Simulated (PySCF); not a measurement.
Positional isomers: azulene boryl. All species are isolated molecules in the gas phase. One relaxed conformer stands for each flexible species; it need not be the lowest. Strings in code marks are SMILES.

The HOMO from two functionals at the same geometries (PBE0-D3(BJ)/def2-SVP), both in PySCF: PBE-D3(BJ)/def2-TZVP and ωB97X-D3(BJ)/def2-TZVP. 

```json
[
 {"species": "`Bc1cc2cccccc-2c1`", "PBE-D3(BJ)/def2-TZVP (eV)": "-5.17", "ωB97X-D3(BJ)/def2-TZVP (eV)": "-7.80"},
 {"species": "`Bc1ccc2cccc-2cc1`", "PBE-D3(BJ)/def2-TZVP (eV)": "-5.19", "ωB97X-D3(BJ)/def2-TZVP (eV)": "-7.81"},
 {"species": "`Bc1ccc2cccccc1-2`", "PBE-D3(BJ)/def2-TZVP (eV)": "-5.45", "ωB97X-D3(BJ)/def2-TZVP (eV)": "-8.04"},
 {"species": "`Bc1cccc2cccc-2c1`", "PBE-D3(BJ)/def2-TZVP (eV)": "-5.37", "ωB97X-D3(BJ)/def2-TZVP (eV)": "-7.92"},
 {"species": "`c12-c(ccc2)c(B)cccc1`", "PBE-D3(BJ)/def2-TZVP (eV)": "-5.11", "ωB97X-D3(BJ)/def2-TZVP (eV)": "-7.76"}
]
```

Over these rows, drawn at random from the members with no instability flagged (it was tested for open shells, ions and some series alone), PBE minus ωB97X-D3(BJ): mean +2.61 eV, from +2.54 eV to +2.64 eV.
